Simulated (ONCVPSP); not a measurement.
# Logarithmic derivatives: V (Z = 23), ONCV

ONCVPSP 4.0.1 input, shortened (lines: element, Z, core and valence counts, functional; n l f; lmax; l rc ep ncon nbas qcut; lloc lpopt rc5 dvloc0; l nproj debl; icmod fcfact rcfact), LDA (Perdew-Zunger), fully relativistic:

```
  V 23.00    3    4        3      upf
    1    0    2.00
    2    0    2.00
    2    1    6.00
    3    0    2.00
    3    1    6.00
    3    2    4.00
    4    0    1.00
    3
    0    1.80    0.00    4    7    6.80
    1    1.45    0.00    4    8   11.20
    2    1.40    0.00    5    9   10.20
    3    1.40    0.33    5   10    7.70
    3    5    1.40    0.00
    0    3    1.70
    1    1    2.10
    2    2    0.30
    3    0    2.30
    2    0.40    1.05
```

Open shells are filled in proportion to 2j + 1.

The phase is arctan(r·R′/R) of the radial function R(r), unwrapped; energies in Ha, scanned from -4 to 5 Ha. A pole is an energy at which the radial function vanishes at the test radius. The pseudo phase is shifted by a multiple of π to meet the all-electron one at the reference energy, and phase errors are pseudo minus all-electron; the curves can meet again beyond the range given. Levels narrower than the energy grid can be missing from the lists of poles.

```tsv
channel	radius (bohr)	reference energy (Ha)	poles, all-electron	poles, pseudo	unbroken range about the reference energy with phases within 0.05 rad	phase error 1 Ha above the reference energy (rad)
s	1.83	-0.15	-2.25, 4.28	-2.25, 4.28	the whole range	+0.000
p3/2	1.47	-1.48	-0.59	-0.60	below 1.4	-0.003
p1/2	1.47	-1.51	-0.64	-0.65	below 1.4	-0.003
d5/2	1.43	-0.10	1.10	1.10	the whole range	+0.000
d3/2	1.43	-0.10	1.09	1.09	the whole range	+0.000
f7/2	1.43	0.33	none	none	the whole range	+0.001
f5/2	1.43	0.33	none	none	the whole range	+0.001
```

Phases in the p1/2 channel:

| E (Ha) | all-electron | pseudo |
| --- | --- | --- |
| -3.98 | 1.118 | 1.117 |
| -3.50 | 1.019 | 1.017 |
| -3.02 | 0.832 | 0.828 |
| -2.54 | 0.384 | 0.377 |
| -2.06 | -0.549 | -0.553 |
| -1.58 | -1.181 | -1.181 |
| -1.10 | -1.439 | -1.440 |
| -0.62 | -1.576 | -1.578 |
| -0.14 | -1.670 | -1.676 |
| 0.34 | -1.751 | -1.762 |
| 0.82 | -1.834 | -1.855 |
| 1.30 | -1.935 | -1.978 |
| 1.78 | -2.078 | -2.175 |
| 2.26 | -2.313 | -2.549 |
| 2.74 | -2.741 | -3.232 |
| 3.22 | -3.375 | -3.871 |
| 3.70 | -3.887 | -4.202 |
| 4.18 | -4.170 | -4.373 |
| 4.66 | -4.329 | -4.476 |

The ONCVPSP run behind this needed 6.7 s of wall time on one thread (processor not recorded).
